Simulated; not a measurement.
`[CH3][AlH2]` + `[OH][Ga]([Br])[O][SiH3]` → `C[O][Ga]([Br])[O][SiH3]` + `[AlH3]`  (substitution at a C–Al bond)

Gas-phase electronic energies from the program, PBE0-D4/def2-TZVP geometries. CCSD(T)/CBS is the MP2 limit (def2-TZVPP, def2-QZVPP) plus CCSD(T) − MP2 in def2-TZVPP, frozen cores. This one scheme is used for every species. For Br, Ga outer-core shells are correlated without core-valence functions, which leaves a few kJ/mol of doubt a bond. Scalar relativity is left out up to krypton. One conformer a species, not always the lowest.

`[CH3][AlH2]`:

```xyz
7

C     0.695   -0.354   -0.439
Al   -0.823    0.390    0.533
H     0.429   -1.240   -1.020
H     1.073    0.389   -1.152
H     1.530   -0.608    0.220
H    -2.304    0.210   -0.017
H    -0.600    1.214    1.875
```

`[OH][Ga]([Br])[O][SiH3]`:

Z-matrix (Å, degrees):
```
Si
O 1 1.639
H 1 1.488 2 111.2
H 1 1.487 2 110.1 3 120.6
H 1 1.485 2 108.4 3 -120.1
Ga 2 1.766 1 138.4 3 -27.3
Br 6 2.256 2 121.2 1 0.4
O 6 1.766 2 118.7 1 -179.6
H 8 0.961 6 112.3 2 0.1
```

`C[O][Ga]([Br])[O][SiH3]`:

Z-matrix (Å, degrees):
```
C
O 1 1.414
H 1 1.095 2 113.2
H 1 1.094 2 109.2 3 120.8
H 1 1.094 2 109.3 3 -120.8
Ga 2 1.760 1 122.0 3 0.4
O 6 1.766 2 118.2 1 0.0
Br 6 2.256 2 120.3 1 -180.0
Si 7 1.638 6 138.5 2 -179.7
H 9 1.487 7 110.2 6 90.3
H 9 1.485 7 108.3 6 -150.3
H 9 1.488 7 111.2 6 -30.3
```

`[AlH3]`:

Z-matrix (Å, degrees):
```
Al
H 1 1.586
H 1 1.586 2 120.0
H 1 1.586 2 120.0 3 -179.9
```

```json
{"species": "`[CH3][AlH2]`", "SCS-MP2/def2-TZVPP energy (Eh)": "-282.98918"}
{"species": "`[OH][Ga]([Br])[O][SiH3]`", "SCS-MP2/def2-TZVPP energy (Eh)": "-4937.96601"}
{"species": "`C[O][Ga]([Br])[O][SiH3]`", "SCS-MP2/def2-TZVPP energy (Eh)": "-4977.16661"}
{"species": "`[AlH3]`", "SCS-MP2/def2-TZVPP energy (Eh)": "-243.75032"}
```

(1) Work out ΔE.

Largest T1 diagnostic among the species: 0.012.

Answers

(1) ΔE = (-4977.16661) + (-243.75032) − (-282.98918) − (-4937.96601) = 0.03826 Eh = +1.04 eV. CCSD(T)/CBS gives +1.09 eV.

The D4 term adds −0.04 eV with B3LYP and −0.02 eV with PBE0; it sums over pairs of atoms, weighted by their polarisabilities, and B3LYP, whose exchange is more repulsive, gets the larger term. In def2-TZVPP, CCSD(T) changes the Hartree–Fock value by +0.12 eV (the triples alone add +0.01 eV) and MP2 changes it by +0.20 eV. At CCSD(T), def2-SVP lies −0.23 eV from the extrapolated value and def2-TZVPP −0.04 eV.

B3LYP here is the variant with VWN-RPA as its local correlation; programs differ in this.

Wall-clock times of runs on species here (4 to 12 atoms): CCSD(T)/def2-SVP single point (4 runs), 0.15 to 5 s each on 2 threads, plus one NVIDIA H100 GPU for 2 of the runs; CCSD(T)/def2-TZVPP single point (4 runs), 0.85 to 16 s each on 2 threads, plus one NVIDIA H100 GPU for 2 of the runs; PBE0-D4/def2-TZVP relaxation (4 runs), 1.1 to 25 s each on 2 threads, plus one NVIDIA H100 GPU for 2 of the runs; CCSD(T)/def2-QZVPP single point (2 runs), 4.9 s to 6.2 min each on 2 threads. The processor was AMD EPYC 7R13 (where recorded). Some hosts and some GPUs were shared, so the times are rough. The program was a development build.
